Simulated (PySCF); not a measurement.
Method: PBE-D3(BJ)/def2-TZVP // PBE-D3(BJ)/def2-SVP (PySCF 2.14.0). All species are isolated molecules in the gas phase. 

Reference species: [Ti(F)3(CH3)] (neutral, multiplicity 1).

- LUMO = -3.62 eV
- charge on the central atom (meta-Löwdin) = 1.44 e
- HOMO–LUMO gap = 3.75 eV
- coordination number = 4

Changed species: [Ti(F)3(Cl)] (Y = Cl; the reference has Y = CH3).

Question: What does the change do to the LUMO, charge on the central atom (meta-Löwdin), HOMO–LUMO gap and coordination number?

Answer: the LUMO falls by 0.68 eV, to -4.30 eV; the charge on the central atom (meta-Löwdin) falls by 0.02 e, to 1.42 e; the HOMO–LUMO gap rises by 0.67 eV, to 4.42 eV; the coordination number stays essentially unchanged.
